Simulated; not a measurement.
Question: These are the eigenvalues of the occupied orbitals of an atom or ion with whole-number occupations (eV). Method: Dirac Kohn-Sham, LB94 model potential, spin-unpolarised, spherical densities, finite nucleus; Fermi nuclear charge, rms radius of each element as measured or else 0.836 A^(1/3) + 0.57 fm; computed with a radial shooting solver on a logarithmic mesh with Libxc functionals.

1s1/2: -136253.7
2s1/2: -26702.80
2p1/2: -25886.75
2p3/2: -20582.75
3s1/2: -7424.910
3p1/2: -7040.216
3p3/2: -5796.866
3d3/2: -5182.217
3d5/2: -4939.200
4s1/2: -2481.421
4p1/2: -2302.592
4p3/2: -1966.077
4d3/2: -1679.791
4d5/2: -1618.793
4f5/2: -1243.250
4f7/2: -1226.148
5s1/2: -1078.052
5p1/2: -1001.646
5p3/2: -901.1938
5d3/2: -782.8345

Which element is it, and in what charge state? The configuration may be excited. Open shells, if any, fill j = l - 1/2 first.

Answer: Z = 98, californium, charge +27: Cf27+ in [Xe] 4f14 5d3. The list shows which subshells hold electrons but not how many an open one holds; the 1s level, -5007.2 hartree, gives Z - s = 100.1 by -(Z - s)^2/2, which with screening and relativity narrows Z to a few neighbours, and the depths of the outer levels then fix element, charge and occupations together.

Time and hardware: the calculation behind this took 0.2 s of wall time on one thread (processor not recorded).
